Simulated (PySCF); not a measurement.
SMILES C(C)C[CH2][Sn]([F])([F])[F], singlet (GFN2-xTB optimised geometry):

```
17

C      0.652    -2.852    -1.470
C     -0.321    -1.762    -1.044
C     -0.474    -0.694    -2.124
C     -1.473     0.360    -1.799
Sn    -0.743     1.630     0.000
F     -1.288     0.960     1.846
F      1.296     1.630     0.000
F     -1.283     3.592     0.000
H      0.299    -3.356    -2.368
H      0.758    -3.592    -0.682
H      1.632    -2.429    -1.674
H      0.051    -1.287    -0.129
H     -1.296    -2.202    -0.822
H      0.501    -0.252    -2.349
H     -0.825    -1.169    -3.051
H     -1.595     1.130    -2.556
H     -2.423    -0.009    -1.424
```

Computed with B3LYP/def2-SVP, def2 effective core potentials past Kr run with PySCF.

Q: What are the frontier orbital energies and the dipole moment?

A: HOMO-2 -9.86 eV, HOMO-1 -9.79 eV, HOMO -8.77 eV, LUMO -3.09 eV, LUMO+1 -0.37 eV; dipole moment 6.17 D.

On the same geometry PBE/def2-SVP, def2 effective core potentials past Kr (PySCF 2.14.0) gives HOMO-2 -8.12 eV, HOMO-1 -8.02 eV, HOMO -7.60 eV, LUMO -3.64 eV, LUMO+1 -0.92 eV; dipole moment 5.85 D.
